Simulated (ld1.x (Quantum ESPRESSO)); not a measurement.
**Building the RRKJ potential for Cu (Z = 29) (PBEsol, scalar-relativistic).**

ld1.x (Quantum ESPRESSO) 7.5 input, shortened:

```
&input
   title='Cu', zed=29., rel=1, dft='PBESOL', iswitch=3,
   config='[Ar] 3d10 4s1 4p0'
 /
 &inputp
   pseudotype=2, tm=.false., rho0=0.005, lloc=0,
   nlcc=.true., new_core_ps=.true., rcore=0.45
 /
3
3P  2  1   6.00   0.00  0.75  0.75  0.0
3D  3  2  10.00   0.00  1.40  1.40  0.0
4S  1  0   1.00   0.00  2.25  2.25  0.0
 &test
   configts(1)='3p6 3d10 4s1 4p0'
 /
```

All-electron outer shells of the reference configuration (PBEsol, scalar-relativistic, ld1.x):

```
shell  level (eV)  outermost node (bohr)  outermost maximum (bohr)
   2p     -916.42                      –                      0.16
   3s     -114.40                   0.29                      0.61
   3p      -72.00                   0.26                      0.62
   3d       -5.06                      –                      0.60
   4s       -4.61                   0.89                      2.27
   4p       -0.64                   0.98                      3.56
```

(1) Estimate the cutoffs (Ry, on a coarse ladder) from which the occupation-weighted sum of valence levels, in a spherical-Bessel basis at the reference potential, stays within 10 and 1 mRy of its value at 400 Ry.

(2) What does a ghost test show?

(3) Which valence shell sets the plane-wave cutoff?

Results:

(1) 260 Ry and over 300 Ry.

(2) No extra level below or beside the all-electron valence levels (p, d, s, f tested).

(3) 3p: its level needs 260 Ry to come within 1 mRy, against 100 Ry for 3d.

No test is counted, since the test run did not reproduce the reference configuration.

Run time: the calculation behind this took 1.7 s of wall time on one thread (processor not recorded).
